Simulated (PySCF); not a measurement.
Isomers of C2H2N2. Isolated molecules, 0 K electronic values unless said otherwise. Strings in code marks are SMILES.

The HOMO–LUMO gap from two functionals at the same geometries (B3LYP-D3(BJ)/def2-TZVP), both in PySCF: PBE-D3(BJ)/def2-TZVP and B3LYP-D3(BJ)/def2-TZVP. B3LYP has the VWN-RPA correlation part, as in Gaussian. 

```tsv
species	B3LYP-D3(BJ)/def2-TZVP (eV)
`C=NC#N`	5.56
`C(=C=N)=N`	3.20
`[H]/N=c1\cn1`	5.20
```

Q: What does PBE-D3(BJ)/def2-TZVP give for each?

A: 
- `C=NC#N`: 3.61
- `C(=C=N)=N`: 1.40
- `[H]/N=c1\cn1`: 3.09
Over these rows, drawn at random from the members with no instability flagged (it was tested for open shells, ions and some series alone), PBE minus B3LYP-D3(BJ): mean -1.96 eV, from -2.10 eV to -1.80 eV.
